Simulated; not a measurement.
Consider the ligand exchange at the Si–C bond: `C=C[SiH](F)Br` + `O=CO` → `O=CO[SiH](F)Br` + `C=C`.

Isolated molecules relaxed with PBE0-D4/def2-TZVP; ΔE leaves out vibrations. CCSD(T)/CBS is the MP2 limit (def2-TZVPP, def2-QZVPP) plus CCSD(T) − MP2 in def2-TZVPP, frozen cores. This one scheme is used for every species. Functionals use def2-TZVPP. B3LYP here is the variant with VWN-RPA as its local correlation; programs differ in this. For Br outer-core shells are correlated without core-valence functions, which leaves a few kJ/mol of doubt a bond. Scalar relativity is left out up to krypton. One conformer a species, not always the lowest.

`C=C[SiH](F)Br`:

```xyz
9

C    -0.126   -1.358    0.787
C    -0.317   -0.619   -0.303
Si    0.333    1.098   -0.387
F     1.350    1.260   -1.602
Br   -1.310    2.533   -0.740
H    -0.508   -2.371    0.874
H     0.422   -0.979    1.646
H    -0.876   -1.034   -1.138
H     1.032    1.469    0.861
```

`O=CO`:

Z-matrix (Å, degrees):
```
C
O 1 1.194
O 1 1.335 2 125.1
H 1 1.099 2 125.1 3 -180.0
H 3 0.969 1 107.3 2 0.0
```

`O=CO[SiH](F)Br`:

Cartesian coordinates in Å:
```
O 1.335 1.321 0.425
C 1.242 0.689 -0.583
O 0.312 -0.252 -0.799
Si -0.807 -0.632 0.378
F -1.527 -1.906 -0.216
Br -2.279 0.964 0.596
H 1.900 0.795 -1.455
H -0.176 -0.978 1.655
```

`C=C`:

Cartesian coordinates in Å:
```
C -0.207 0.628 -0.010
C 0.207 -0.628 0.009
H -1.261 0.880 -0.053
H 0.491 1.458 0.018
H 1.261 -0.880 0.054
H -0.491 -1.458 -0.018
```

Problem. Is it downhill or uphill in electronic energy at CCSD(T)/CBS, and by how much? (Estimate.)

Solution. Computed: Downhill: ΔE = -80.2 kJ/mol.

Problem. What do these levels give: r2SCAN-D4, B2PLYP, B3LYP, CCSD(T)/def2-TZVPP, MP2/def2-QZVPP, CCSD/CBS(def2)? (Estimate.)

Solution. Computed: r2SCAN-D4 -76.6, B2PLYP -78.8, B3LYP -76.3, CCSD(T)/def2-TZVPP -80.0, MP2/def2-QZVPP -79.6, CCSD/CBS(def2) -81.9 kJ/mol.

Largest T1 diagnostic among the species: 0.016.

From PBE to PBE0 (25 % exact exchange), in def2-TZVPP and without D4, ΔE moves by −4.5 kJ/mol. In def2-TZVPP, CCSD(T) changes the Hartree–Fock value by +9.4 kJ/mol (the triples alone add +1.6 kJ/mol) and MP2 changes it by +10.5 kJ/mol.

Wall-clock times of runs on species here (5 to 9 atoms): PBE0-D4/def2-TZVPP single point (4 runs), 0.5 to 6.5 s each on 2 to 4 threads; CCSD(T)/def2-TZVPP single point (4 runs), 2.7 s to 5.4 min each on 2 to 4 threads, plus one NVIDIA H100 GPU for one of the runs; PBE0-D4/def2-TZVP relaxation (4 runs), 2.9 to 62 s each on 2 to 4 threads, plus one NVIDIA H100 GPU for one of the runs; CCSD(T)/def2-QZVPP single point (2 runs), 7 s to 8 min each on 2 threads, plus one NVIDIA H100 GPU for one of the runs. They ran on various AMD EPYC and Arm Neoverse processors. The hosts and some GPUs were shared with other jobs. The program was a development build.
